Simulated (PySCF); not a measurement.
**29Si chemical shifts**

[PySCF: GFN2-xTB structure; NMR shieldings at PBE0/pcSseg-1/GIAO; non-relativistic Hamiltonian; no solvent; single conformer; fast rotation and ring inversion assumed for equivalent nuclei]

Shieldings were converted by a linear fit to measured shifts: 29Si: δ = 279.94 − 0.822σ (rms 8.9 ppm, 72 shifts, 25.8 ppm with the 6 outliers that the fit left out vs TMS, solution or neat liquid). Occasional misses reach two or three times the rms, and more in compound classes unlike the fitted ones.

Task: Give the 29Si shifts of `CN[Si@@H]1CC[Si@H](S)N1`, `CN1CC[SiH2]S[Si@@H]1N`, `O=C[SiH2]P([SiH3])[SiH3]`, `CSC[SiH2][SiH2]F`, `FC(F)[SiH2][SiH2][SiH3]`, `C#C[Si@@H]1C=C(SC)[SiH2]O1`, `C=N[Si@H](N)P`, `FC[SiH2][Si@@H](F)[SiH3]`, `COC(=O)[SiH2]O[SiH](O)O`, `C#C[SiH2][C@@H]1[SiH2]SCC1=O`.

Result: 
```json
{"compound": "[CH3:1][NH:2][Si@@H:3]1[CH2:4][CH2:5][Si@H:6]([SH:7])[NH:8]1", "environment": "Si6: silicon bonded to C, N, S, H, in a 5-membered ring", "δ (ppm)": "-3.9"}
{"compound": "[CH3:1][NH:2][Si@@H:3]1[CH2:4][CH2:5][Si@H:6]([SH:7])[NH:8]1", "environment": "Si3: silicon bonded to C, 2 N, H, in a 5-membered ring", "δ (ppm)": "-18.9"}
{"compound": "[CH3:1][N:2]1[CH2:3][CH2:4][SiH2:5][S:6][Si@@H:7]1[NH2:8]", "environment": "Si7: silicon bonded to 2 N, S, H, in a 6-membered ring", "δ (ppm)": "-26.6"}
{"compound": "[CH3:1][N:2]1[CH2:3][CH2:4][SiH2:5][S:6][Si@@H:7]1[NH2:8]", "environment": "Si5: silicon bonded to C, S, 2 H, in a 6-membered ring", "δ (ppm)": "-33.9"}
{"compound": "[O:1]=[CH:2][SiH2:3][P:4]([SiH3:5])[SiH3:6]", "environment": "Si3: silicon bonded to C, P, 2 H", "δ (ppm)": "-51.4"}
{"compound": "[O:1]=[CH:2][SiH2:3][P:4]([SiH3:5])[SiH3:6]", "environment": "Si5/6: silicon bonded to P, 3 H (×2)", "δ (ppm)": "-71.4"}
{"compound": "[CH3:1][S:2][CH2:3][SiH2:4][SiH2:5][F:6]", "environment": "Si5: silicon bonded to F, Si, 2 H", "δ (ppm)": "0.6"}
{"compound": "[CH3:1][S:2][CH2:3][SiH2:4][SiH2:5][F:6]", "environment": "Si4: silicon bonded to C, Si, 2 H", "δ (ppm)": "-73.5"}
{"compound": "[F:1][CH:2]([F:3])[SiH2:4][SiH2:5][SiH3:6]", "environment": "Si4: silicon bonded to C, Si, 2 H", "δ (ppm)": "-66.7"}
{"compound": "[F:1][CH:2]([F:3])[SiH2:4][SiH2:5][SiH3:6]", "environment": "Si6: silicon bonded to Si, 3 H", "δ (ppm)": "-97.6"}
{"compound": "[F:1][CH:2]([F:3])[SiH2:4][SiH2:5][SiH3:6]", "environment": "Si5: silicon bonded to 2 Si, 2 H", "δ (ppm)": "-118.6"}
{"compound": "[CH:1]#[C:2][Si@@H:3]1[CH:4]=[C:5]([S:6][CH3:7])[SiH2:8][O:9]1", "environment": "Si8: silicon bonded to C, O, 2 H, in a 5-membered ring", "δ (ppm)": "-20.1"}
{"compound": "[CH:1]#[C:2][Si@@H:3]1[CH:4]=[C:5]([S:6][CH3:7])[SiH2:8][O:9]1", "environment": "Si3: silicon bonded to 2 C, O, H, in a 5-membered ring", "δ (ppm)": "-27.4"}
{"compound": "C=N[Si@H](N)P", "environment": "silicon bonded to 2 N, P, H", "δ (ppm)": "-24.0"}
{"compound": "[F:1][CH2:2][SiH2:3][Si@@H:4]([F:5])[SiH3:6]", "environment": "Si4: silicon bonded to F, 2 Si, H", "δ (ppm)": "19.9"}
{"compound": "[F:1][CH2:2][SiH2:3][Si@@H:4]([F:5])[SiH3:6]", "environment": "Si3: silicon bonded to C, Si, 2 H", "δ (ppm)": "-68.9"}
{"compound": "[F:1][CH2:2][SiH2:3][Si@@H:4]([F:5])[SiH3:6]", "environment": "Si6: silicon bonded to Si, 3 H", "δ (ppm)": "-97.4"}
{"compound": "[CH3:1][O:2][C:3](=[O:4])[SiH2:5][O:6][SiH:7]([OH:8])[OH:9]", "environment": "Si5: silicon bonded to C, O, 2 H", "δ (ppm)": "-53.6"}
{"compound": "[CH3:1][O:2][C:3](=[O:4])[SiH2:5][O:6][SiH:7]([OH:8])[OH:9]", "environment": "Si7: silicon bonded to 3 O, H", "δ (ppm)": "-58.1"}
{"compound": "[CH:1]#[C:2][SiH2:3][C@@H:4]1[SiH2:5][S:6][CH2:7][C:8]1=[O:9]", "environment": "Si5: silicon bonded to C, S, 2 H, in a 5-membered ring", "δ (ppm)": "-27.2"}
{"compound": "[CH:1]#[C:2][SiH2:3][C@@H:4]1[SiH2:5][S:6][CH2:7][C:8]1=[O:9]", "environment": "Si3: silicon bonded to 2 C, 2 H", "δ (ppm)": "-54.2"}
```

Timing: 10 timed runs behind this (PBE0/pcSseg-1 NMR shielding; inputs of 12 to 20 atoms) took 23 to 84 s of wall time each (median 49 s), on one thread of various Arm Neoverse processors (where recorded). Some hosts were shared with other jobs, which can slow a run.
